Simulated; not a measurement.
The numbers below are computed, except where a source is named.
Pa XXV, 67 electrons, occupied as [Kr] 4d10 4f14 5s2 5p4 6s1 (not the ground configuration).

Code: a radial shooting solver on a logarithmic mesh with Libxc functionals. Model: Dirac Kohn-Sham, exchange-only LDA, spin-unpolarised, spherical densities, finite nucleus; open shells are shared between the two j in proportion to 2j + 1; Fermi nuclear charge, rms radius 5.6995 fm.

Energy parts (hartree):
| part | energy |
|---|---|
| total | -27033.2562 |
| kinetic | 32915.5439 |
| electron-nucleus | -68118.8039 |
| Hartree | 8593.1540 |
| exchange | -423.1502 |

Orbitals (lengths in bohr, moments of r in powers of bohr; <r^-3> diverges for s and p1/2):
orbital     occ.  eigenvalue (hartree)  <r^-3>  small-component weight
1s1/2          2             -4158.396       -                1.24e-01
2s1/2          2             -791.6226       -                2.92e-02
2p1/2          2             -764.8670       -                2.93e-02
2p3/2          4             -631.7400   33950                2.49e-02
3s1/2          2             -215.1842       -                1.00e-02
3p1/2          2             -202.8419       -                9.98e-03
3p3/2          4             -172.2008    8395                8.68e-03
3d3/2          4             -152.2534    1495                8.58e-03
3d5/2          6             -145.9824    1158                8.25e-03
4s1/2          2             -70.01324       -                3.65e-03
4p1/2          2             -64.42801       -                3.56e-03
4p3/2          4             -56.36965    2235                3.06e-03
4d3/2          4             -47.35026   374.3                2.86e-03
4d5/2          6             -45.84617   282.7                2.74e-03
4f5/2          6             -33.98878   70.29                2.42e-03
4f7/2          8             -33.59176   65.97                2.37e-03
5s1/2          2             -30.27186       -                1.34e-03
5p1/2    1.33333             -27.96116       -                1.27e-03
5p3/2    2.66667             -25.63845   662.9                1.14e-03
6s1/2          1             -16.95730       -                6.61e-04

The highest occupied level is 6s1/2 at -461.43 eV. The electron density at the nucleus is 5.701e+06 e/bohr^3. The density falls to 0.001 e/bohr^3 at r = 1.94 bohr. Summed over all electrons, <r^2> = 9.486 bohr^2, which gives a Langevin (diamagnetic) susceptibility term of -7.51 x 10^-6 cm^3/mol.

The run behind this took 0.13 s of wall time on one thread (processor not recorded).
